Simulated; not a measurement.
**Reading a saddle point**

A first-order saddle point of CH7BSe, closed shell, PBE0-D4/def2-TZVP, with one imaginary mode of 819i cm⁻¹:

```
atom    x (Å)    y (Å)    z (Å)
  B1   0.5779   0.5745   0.0634
  C2  -0.9609   0.1615  -0.5920
  H3   0.4277   1.2121   1.0586
  H4   1.2886   0.9432  -0.8230
  H5   0.1178  -0.7082  -0.0583
 Se6   1.5958  -1.2782   0.6681
  H7  -0.9907  -0.4443  -1.5003
  H8  -1.7077  -0.1992   0.1169
  H9  -1.2271   1.1838  -0.8728
 H10   0.8786  -1.4454   1.9394
```

Program: an electronic-structure code. Basis: def2-TZVPP and def2-QZVPP. Cores are frozen in the correlated methods. Filled d shells of the heavier atoms are correlated. The def2 sets are not built for correlating such inner shells, so the correlated values are less sure here. Extrapolation: Hartree–Fock as exp(−7.88 √X), correlation as X^−2.97.

Q: Which contacts change along the imaginary mode, and what lies on either side? (Judge from chemistry; the calculation decides.)

A: The calculation gives: The step is CH₅B ([BH2][CH3]) + H₂Se → BH₃Se ([BH2][SeH]) + CH₄, with the molecules in contact on both sides. Shortening one way: B1–Se6, C2–H5; lengthening the same way: B1–C2, H5–Se6.
```
  pair  one side (Å)  saddle (Å)  other side (Å)
B1–Se6          2.17        2.20            1.90
 C2–H5          3.22        1.48            1.09
 B1–C2          1.59        1.72            3.51
H5–Se6          1.47        1.74            3.72
```

Q: Which side is lower, and how far does the saddle lie above each? (To be estimated.)

A: By the calculation: The side with B1–Se6, C2–H5 short is lower by 66.2 kJ/mol; the saddle lies 154.2 kJ/mol above it and 88.0 kJ/mol above the other (CCSD(T) at an estimated basis limit (MP2 extrapolated from triple and quadruple zeta, plus CCSD(T) − MP2 in triple zeta); electronic energies).

T1 diagnostic: at most 0.012.

Labels in which every atom is bracketed show which atoms are joined, not bond orders.

For scale, one of the runs: CCSD(T)/def2-TZVPP, 208 basis functions (an equivalent command: `dft run in.yaml --threads 4`). Hardware: 4 CPU threads, shared host. Wall time 69 s; peak host memory 2.9 GiB.
